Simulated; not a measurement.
Mulliken charges of CBrF3 (`FC(F)(F)Br`) from ωB97M-V/def2-TZVPP (PBE0-D4/def2-TZVP geometry).

```
atom   x (Å)   y (Å)   z (Å)  charge (e)
  F1   0.047   0.039   1.354      -0.129
  C2   0.051  -0.108   0.042       0.403
  F3  -0.694  -1.153  -0.272      -0.129
  F4   1.289  -0.333  -0.358      -0.129
 Br5  -0.643   1.481  -0.807      -0.017
```

Problem. By hand: the dipole of these point charges (1 e Å = 4.8032 D).

Solution. Σ q r = (-0.051, 0.118, -0.063) e Å, of length 0.143 e Å = 0.69 D.

Problem. How does the dipole of the full density compare? (An estimate is asked.)

Solution. The program gave: (-0.031, 0.071, -0.038) e Å, 0.41 D; the point charges give 1.68 times that, at 0° from its direction.

Point charges leave out the atoms' own dipoles, such as those of lone pairs, and Mulliken's split depends on the basis, so the two needn't agree.

Wall times of runs on this molecule (5 atoms): PBE0-D4/def2-TZVPP single point, 1.4 s; PBE0-D4/def2-TZVP vibrational analysis, 26 s. They ran on 4 threads of Arm Neoverse V2. The hosts were shared with other jobs. The program was a development build.
